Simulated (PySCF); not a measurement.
What settings do to a single point of [Ac(H2O)2]3+

The sound run of [Ac(H2O)2]3+ (singlet) uses PySCF 2.14.0, RKS PBE, Ac Stuttgart RSC 1997 with ECP60, O def2-SVP, H def2-SVP; non-relativistic Hamiltonian with scalar-relativistic core potentials where named; density fitting; no spin-orbit coupling, grid (50, 194), threshold 1e-8 Eh and 55 cycles, at the relaxed geometry:

```xyz
7

Ac   -1.2374   -0.2409   -0.0077
O     0.1848   -0.0262    1.9649
H     1.0925    0.3830    2.0546
H    -0.0112   -0.3198    2.9013
O     0.1941    0.0798   -1.9630
H     1.0873   -0.3207   -2.1674
H     0.0119    0.6234   -2.7827
```

There Ac1 has a Mulliken charge of 2.20 e and the dipole about the centre of mass is 4.05 D. Each run below changes one thing and starts from free metal ions and neutral atoms unless it says otherwise; with 55 cycles, smearing, a level shift and second-order steps follow where DIIS fails, and their cycles count. Energy shifts count from the sound run. On f atoms grids over 110 angular points are at least (60, 302).

| change | outcome | cycles | energy shift (eV) | largest force component (eV/Å) | charge on Ac1 (e) | dipole about the centre of mass (D) |
| --- | --- | --- | --- | --- | --- | --- |
| cycle limit 3 | not converged | 3 | – | – | – | – |
| threshold 1e-05 | converged | 10 | 0.0000 | 0.01 | 2.20 | 4.04 |

(1) One further run converged with energy shift (eV) 21.62, largest force component (eV/Å) 42.35, charge on Ac1 (e) 2.46, dipole about the centre of mass (D) 2.66. Which change was it?
A. grid (40, 110)
B. H3 put 1.1 Å from Ac1, limit 68 cycles
C. all coordinates × 1.05

(2) And the other changes listed?

Unsound on purpose, so not properties of the compound: H3 put 1.1 Å from Ac1, limit 68 cycles.

Forces carry noise of the integration grid, about 0.01 to 0.03 eV/Å.

Results:

(1) B.

(2) 
```json
{"change": "grid (40, 110)", "outcome": "converged", "cycles": "11", "energy shift (eV)": "-0.0022", "largest force component (eV/Å)": "0.03", "charge on Ac1 (e)": "2.20", "dipole about the centre of mass (D)": "4.05"}
{"change": "all coordinates × 1.05", "outcome": "converged", "cycles": "11", "energy shift (eV)": "0.33", "largest force component (eV/Å)": "1.74", "charge on Ac1 (e)": "2.23", "dipole about the centre of mass (D)": "4.00"}
```

Run times: 7 timed runs behind this (inputs of 7 atoms; 1 unconverged or failed) lasted 1.3 s to 2.7 min of wall time each (median 5.3 s), on 4 threads of Arm Neoverse V2. The hosts were shared, so the times are rough.
